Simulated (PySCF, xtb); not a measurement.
One start, two levels: PbH2, start shape: bent 90.

```xyz
3

Pb    -0.2634    -0.5584    -0.5877
H      0.0642     1.2199    -0.5696
H      0.1992    -0.6615     1.1573
```
Charge 0, spin multiplicity 1.

With GFN2-xTB in xtb the first stationary point (minimum) lies 1.07 kJ/mol below the start; the intended bonds are there, in a shape that is bent, 94°; point group C2v.

### Question
What does PBE-D3(BJ)/def2-SVP with def2 ECPs, restricted, density fitting in PySCF 2.14.0 give from the same start?

### Answer
The same connectivity: the first stationary point (minimum) lies 4.38 kJ/mol below the start; the intended bonds are there, in a shape that is bent, 90°; point group C2v.
Distances (Å): Pb1–H2 1.877, Pb1–H3 1.877; angles (°): H2–Pb1–H3 89.5. Spin–orbit coupling is left out, which matters for heavy atoms. Bonds are judged by distance (1.2 times the sum of covalent radii, 1.32 for bridging hydrogen, 1.5 where pieces are held stiffly; atoms across a flat four-ring of two O, N, S or halogen bridges, and doubly bridged s-block atoms, are not joined).
